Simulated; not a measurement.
Results of a calculation; reference values are marked as such.
The mendelevium ion Md80+, configuration [Ar] 3d3.

Level of theory: Dirac Kohn-Sham, LB94 model potential, spin-unpolarised, spherical densities, finite nucleus; open shells fill j = l - 1/2 first; Fermi nuclear charge, rms radius 5.89 fm (estimated from 0.836 A^(1/3) + 0.57 fm) (a radial shooting solver on a logarithmic mesh with Libxc functionals).

Energy parts (hartree):
| part | energy |
|---|---|
| kinetic | 38304.0462 |
| electron-nucleus | -68811.2085 |
| Hartree | 2805.7820 |
(The LB94 potential has no energy functional, so no total or exchange-correlation energy is given.)

Orbitals (lengths in bohr, moments of r in powers of bohr):
| orbital | occ. | eigenvalue (hartree) | <r> | <r^2> |
|---|---|---|---|---|
| 1s1/2 | 2 | -5630.338 | 0.01180 | 0.0001983 |
| 2s1/2 | 2 | -1293.564 | 0.04832 | 0.002839 |
| 2p1/2 | 2 | -1264.118 | 0.03846 | 0.001902 |
| 2p3/2 | 4 | -1033.766 | 0.04980 | 0.003020 |
| 3s1/2 | 2 | -497.2840 | 0.1221 | 0.01721 |
| 3p1/2 | 2 | -485.2768 | 0.1133 | 0.01509 |
| 3p3/2 | 4 | -425.1068 | 0.1313 | 0.02002 |
| 3d3/2 | 3 | -408.6448 | 0.1114 | 0.01443 |
| 3d5/2 | 0 | -396.5197 | 0.1166 | 0.01568 |

The highest occupied level is 3d3/2 at -11119.8 eV. For comparison, the ionisation energy in NIST's Atomic Spectra Database is 11130 eV (theoretical). In exact Kohn-Sham theory the highest level is minus the ionisation energy, but local and semilocal functionals leave it too shallow, through self-interaction and a potential that decays too fast; potentials with the right tail come closer. The electron density at the nucleus is 1.317e+07 e/bohr^3. Summed over all electrons, <r^2> = 0.2099 bohr^2, which gives a Langevin (diamagnetic) susceptibility term of -0.166 x 10^-6 cm^3/mol.

Beside tabulated values, note that spin-unpolarised runs miss the spin-polarisation part of the exchange energy of open shells.

The run behind this took 0.07 s of wall time on one thread (processor not recorded).
